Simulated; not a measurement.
These are PBE-D3(BJ)/def2-SVP values and carry that method's errors. No frequencies were computed at this level.

Input:
```yaml
crystal:
  periodic: [false, false, false]
  atoms:
    - { symbol: Si, position_ang: [1.324586, -1.324601, -0.200557] }
    - { symbol: Si, position_ang: [-0.061134, -2.739891, 1.068095] }
    - { symbol: Si, position_ang: [-0.000006, -0.000003, -1.670269] }
    - { symbol: Si, position_ang: [2.739897, 0.06111, 1.06808] }
    - { symbol: Si, position_ang: [-1.400386, -4.109457, -0.268577] }
    - { symbol: Si, position_ang: [-1.396865, -1.396845, -2.934828] }
    - { symbol: Si, position_ang: [-1.335876, -1.335866, 2.46423] }
    - { symbol: Si, position_ang: [-1.324588, 1.3246, -0.200553] }
    - { symbol: Si, position_ang: [1.396844, 1.396835, -2.934842] }
    - { symbol: Si, position_ang: [1.335893, 1.335875, 2.464216] }
    - { symbol: Si, position_ang: [4.10947, 1.400342, -0.268606] }
    - { symbol: Si, position_ang: [-2.756918, -2.756886, -1.605283] }
    - { symbol: Si, position_ang: [-2.73989, -0.061107, 1.0681] }
    - { symbol: Si, position_ang: [0.000013, 0.000007, 3.832335] }
    - { symbol: Si, position_ang: [0.061141, 2.739895, 1.068085] }
    - { symbol: Si, position_ang: [2.756907, 2.756881, -1.605312] }
    - { symbol: Si, position_ang: [-4.109472, -1.400343, -0.268572] }
    - { symbol: Si, position_ang: [1.400384, 4.109456, -0.268601] }
    - { symbol: H, position_ang: [2.168908, -2.168936, -1.067805] }
    - { symbol: H, position_ang: [0.802065, -3.567978, 1.933105] }
    - { symbol: H, position_ang: [3.56798, -0.802092, 1.93309] }
    - { symbol: H, position_ang: [-0.582771, -5.013671, -1.090006] }
    - { symbol: H, position_ang: [-2.20674, -5.032492, 0.543049] }
    - { symbol: H, position_ang: [-0.578055, -2.210894, -3.845138] }
    - { symbol: H, position_ang: [-2.210906, -0.578025, -3.845135] }
    - { symbol: H, position_ang: [-2.19826, -2.198243, 3.294562] }
    - { symbol: H, position_ang: [-2.168916, 2.168933, -1.067797] }
    - { symbol: H, position_ang: [2.21088, 0.578012, -3.845152] }
    - { symbol: H, position_ang: [0.578028, 2.21088, -3.845149] }
    - { symbol: H, position_ang: [2.198283, 2.198254, 3.294539] }
    - { symbol: H, position_ang: [5.032518, 2.20669, 0.543012] }
    - { symbol: H, position_ang: [5.013671, 0.582712, -1.090036] }
    - { symbol: H, position_ang: [-3.608679, -3.608637, -2.458505] }
    - { symbol: H, position_ang: [-3.567966, 0.802099, 1.933112] }
    - { symbol: H, position_ang: [-0.814776, 0.81481, 4.746258] }
    - { symbol: H, position_ang: [0.814809, -0.814793, 4.746255] }
    - { symbol: H, position_ang: [-0.802051, 3.567985, 1.933098] }
    - { symbol: H, position_ang: [3.608662, 3.608629, -2.458543] }
    - { symbol: H, position_ang: [-5.013679, -0.582716, -1.089999] }
    - { symbol: H, position_ang: [-5.032514, -2.206688, 0.543054] }
    - { symbol: H, position_ang: [2.206744, 5.032494, 0.543017] }
    - { symbol: H, position_ang: [0.582763, 5.013667, -1.090028] }
basis:
  gaussian: { orbitals: def2-svp }
hamiltonian:
  xc: pbe
  dispersion: d3bj
relax:
  max_steps: 150
  f_tol: 0.02
scf:
  lower_state_search: "off"
```

Output:

```
Functional definition: PBE
these checks for a lower state are left out or cut short: stability, starts, cluster_reference, orbital_swaps, neighbouring_geometries, increment
4920 factors; their error is unknown
mean field evaluation 1: about -142070.6888 eV, gradient 3.3e1 eV
mean field evaluation 2: about -142072.2798 eV, gradient 3.0e1 eV
mean field evaluation 4: about -142075.6155 eV, gradient 2.1e0 eV
mean field evaluation 8: about -142075.6193 eV, gradient 1.0e-1 eV
mean field evaluation 16: about -142075.0704 eV, gradient 4.7e-4 eV
mean field -142075.07036162 eV, -5221.1625338480 hartree, gradient 8.2e-6 eV, S^2 0.000000; 0 other end points of the search recorded, 0 dependent functions left out
reference -142075.07044175 eV, -5221.1625367928 hartree; 138, 138 occupied and 306, 306 virtual orbitals, 4920 factors
relax step   1: F+E_penalty+E_count = -142077.85327169 eV  Δ(F+E_penalty+E_count) = +0.000e0 eV  max|allowed force component| = 7.275e-1 eV/Å  Δτ_max = 0.0000 Å  (21 SCF iters, accepted)
these checks for a lower state are left out or cut short: stability, starts, cluster_reference, orbital_swaps, neighbouring_geometries, increment
4920 factors; their error is unknown
mean field evaluation 32: about -142075.4432 eV, gradient 2.6e-6 eV
mean field -142075.44324481 eV, -5221.1762370524 hartree, gradient 2.6e-6 eV, S^2 0.000000; 0 other end points of the search recorded, 0 dependent functions left out
reference -142075.44332590 eV, -5221.1762400327 hartree; 138, 138 occupied and 306, 306 virtual orbitals, 4920 factors
relax step   2: F+E_penalty+E_count = -142078.23591803 eV  Δ(F+E_penalty+E_count) = -3.826e-1 eV  max|allowed force component| = 4.732e-1 eV/Å  Δτ_max = 0.1732 Å  (20 SCF iters, accepted)
these checks for a lower state are left out or cut short: stability, starts, cluster_reference, orbital_swaps, neighbouring_geometries, increment
4920 factors; their error is unknown
mean field -142075.61758701 eV, -5221.1826440103 hartree, gradient 1.3e-6 eV, S^2 0.000000; 0 other end points of the search recorded, 0 dependent functions left out
reference -142075.61766857 eV, -5221.1826470075 hartree; 138, 138 occupied and 306, 306 virtual orbitals, 4920 factors
relax step   3: F+E_penalty+E_count = -142078.39748971 eV  Δ(F+E_penalty+E_count) = -1.616e-1 eV  max|allowed force component| = 7.869e-2 eV/Å  Δτ_max = 0.0885 Å  (20 SCF iters, accepted)
these checks for a lower state are left out or cut short: stability, starts, cluster_reference, orbital_swaps, neighbouring_geometries, increment
4920 factors; their error is unknown
mean field -142075.61748693 eV, -5221.1826403322 hartree, gradient 1.0e-6 eV, S^2 0.000000; 0 other end points of the search recorded, 0 dependent functions left out
reference -142075.61756849 eV, -5221.1826433298 hartree; 138, 138 occupied and 306, 306 virtual orbitals, 4920 factors
relax step   4: F+E_penalty+E_count = -142078.39986066 eV  Δ(F+E_penalty+E_count) = -2.371e-3 eV  max|allowed force component| = 1.075e-2 eV/Å  Δτ_max = 0.0107 Å  (23 SCF iters, accepted)
Total energy: -142078.39994223 eV, -5221.2848936785 hartree
Atom 0 at     1.355291    -1.355307    -0.253871 Å, force     0.001122    -0.001122     0.003055 eV/Å
Atom 1 at    -0.002952    -2.724161     1.098601 Å, force     0.002097     0.001138    -0.004102 eV/Å
Atom 2 at    -0.000006    -0.000003    -1.619467 Å, force     0.000000     0.000000     0.010754 eV/Å
Atom 3 at     2.724167     0.002928     1.098586 Å, force    -0.001138    -0.002097    -0.004102 eV/Å
Atom 4 at    -1.361561    -4.087523    -0.259531 Å, force     0.004224    -0.000143     0.003765 eV/Å
Atom 5 at    -1.364833    -1.364814    -2.968353 Å, force     0.005049     0.005049     0.002379 eV/Å
Atom 6 at    -1.356431    -1.356421     2.458458 Å, force     0.003459     0.003459    -0.001555 eV/Å
Atom 7 at    -1.355293     1.355306    -0.253867 Å, force    -0.001122     0.001122     0.003055 eV/Å
Atom 8 at     1.364812     1.364804    -2.968366 Å, force    -0.005049    -0.005049     0.002379 eV/Å
Atom 9 at     1.356448     1.356430     2.458443 Å, force    -0.003459    -0.003459    -0.001555 eV/Å
Atom 10 at     4.087536     1.361517    -0.259560 Å, force     0.000143    -0.004224     0.003765 eV/Å
Atom 11 at    -2.728522    -2.728490    -1.614232 Å, force     0.002715     0.002715    -0.006399 eV/Å
Atom 12 at    -2.724160    -0.002925     1.098606 Å, force     0.001138     0.002097    -0.004102 eV/Å
Atom 13 at     0.000013     0.000007     3.826662 Å, force     0.000000     0.000000     0.000167 eV/Å
Atom 14 at     0.002959     2.724165     1.098592 Å, force    -0.002097    -0.001138    -0.004102 eV/Å
Atom 15 at     2.728511     2.728485    -1.614260 Å, force    -0.002715    -0.002715    -0.006399 eV/Å
Atom 16 at    -4.087538    -1.361518    -0.259526 Å, force    -0.000143     0.004224     0.003765 eV/Å
Atom 17 at     1.361559     4.087522    -0.259555 Å, force    -0.004224     0.000143     0.003765 eV/Å
Atom 18 at     2.219877    -2.219906    -1.142731 Å, force    -0.000868     0.000868    -0.003219 eV/Å
Atom 19 at     0.878010    -3.579747     1.980323 Å, force    -0.000516     0.003598     0.002597 eV/Å
Atom 20 at     3.579748    -0.878037     1.980308 Å, force    -0.003598     0.000516     0.002597 eV/Å
Atom 21 at    -0.495755    -4.964018    -1.131055 Å, force    -0.001849    -0.000892     0.000194 eV/Å
Atom 22 at    -2.220965    -4.978523     0.603701 Å, force    -0.000230     0.001146    -0.001454 eV/Å
Atom 23 at    -0.492187    -2.221598    -3.852504 Å, force     0.000400    -0.000337     0.000171 eV/Å
Atom 24 at    -2.221610    -0.492157    -3.852501 Å, force    -0.000337     0.000400     0.000171 eV/Å
Atom 25 at    -2.237064    -2.237046     3.315533 Å, force    -0.001254    -0.001254    -0.004279 eV/Å
Atom 26 at    -2.219885     2.219902    -1.142723 Å, force     0.000868    -0.000868    -0.003219 eV/Å
Atom 27 at     2.221583     0.492143    -3.852518 Å, force     0.000337    -0.000400     0.000171 eV/Å
Atom 28 at     0.492160     2.221584    -3.852515 Å, force    -0.000400     0.000337     0.000171 eV/Å
Atom 29 at     2.237087     2.237058     3.315510 Å, force     0.001254     0.001254    -0.004279 eV/Å
Atom 30 at     4.978550     2.220916     0.603664 Å, force    -0.001146     0.000230    -0.001454 eV/Å
Atom 31 at     4.964017     0.495696    -1.131085 Å, force     0.000892     0.001849     0.000194 eV/Å
Atom 32 at    -3.602004    -3.601962    -2.486045 Å, force    -0.000174    -0.000174     0.001990 eV/Å
Atom 33 at    -3.579734     0.878044     1.980330 Å, force     0.003598    -0.000516     0.002597 eV/Å
Atom 34 at    -0.866092     0.866126     4.708735 Å, force     0.003767    -0.003767     0.000226 eV/Å
Atom 35 at     0.866125    -0.866109     4.708732 Å, force    -0.003767     0.003767     0.000226 eV/Å
Atom 36 at    -0.877996     3.579754     1.980316 Å, force     0.000516    -0.003598     0.002597 eV/Å
Atom 37 at     3.601987     3.601954    -2.486083 Å, force     0.000174     0.000174     0.001990 eV/Å
Atom 38 at    -4.964026    -0.495700    -1.131048 Å, force    -0.000892    -0.001849     0.000194 eV/Å
Atom 39 at    -4.978545    -2.220913     0.603705 Å, force     0.001146    -0.000230    -0.001454 eV/Å
Atom 40 at     2.220969     4.978526     0.603669 Å, force     0.000230    -0.001146    -0.001454 eV/Å
Atom 41 at     0.495747     4.964014    -1.131076 Å, force     0.001849     0.000892     0.000194 eV/Å
Dipole moment:     0.000000     0.000000     0.010175 e Å
Checks for a lower state left out: stability, starts, cluster_reference, orbital_swaps, neighbouring_geometries, increment
```

Cost: very roughly 110 core-seconds.
